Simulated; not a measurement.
Reaction (substitution at a C–C bond): `C/N=C(\C)[SiH3]` + `[OH][Ga]([OH])[OH]` → `C[O][Ga]([OH])[OH]` + `C/N=C\[SiH3]`

Gas-phase electronic energies from the program, PBE0-D4/def2-TZVP geometries. CBS: MP2 limit from def2 TZ/QZ plus the TZ coupled-cluster correction, frozen cores. Double bonds are as drawn, so ΔE can hold a change between cis and trans. Functionals use def2-TZVPP. For Ga outer-core shells are correlated without core-valence functions, which leaves a few kJ/mol of doubt a bond. Scalar relativity is left out up to krypton. Each species was taken in one conformer, which may not be the lowest.

CCSD(T)/CBS gives +80.3 kJ/mol.

**Question.** Another level gave +78.3 kJ/mol. Which?
A. PBE/def2-TZVPP
B. MP2/def2-TZVPP
C. HF/def2-TZVPP
D. SCS-MP2/def2-TZVPP

**Answer.** D. SCS-MP2/def2-TZVPP 78.3, PBE 73.2, HF/def2-TZVPP 65.8, MP2/def2-TZVPP 85.8 kJ/mol.

Largest T1 diagnostic among the species: 0.014.

In def2-TZVPP, CCSD(T) changes the Hartree–Fock value by +11.0 kJ/mol (the triples alone add +1.1 kJ/mol) and MP2 changes it by +20.0 kJ/mol.

CCSD(T)/CBS has its own doubt, a few kJ/mol and more with outer-core shells, so smaller differences from it don't rank the levels.

Wall times of runs on species here (7 to 14 atoms): PBE0-D4/def2-TZVPP single point (4 runs), 2.3 to 4.5 s each on 2 to 4 threads; CCSD(T)/def2-TZVPP single point (4 runs), 3.6 s to 8.3 min each on 2 to 4 threads, plus one NVIDIA H100 GPU for 2 of the runs. They ran on AMD EPYC 7R13 or Arm Neoverse V1. The hosts and some GPUs were shared, so the times are rough. The program was a development build.
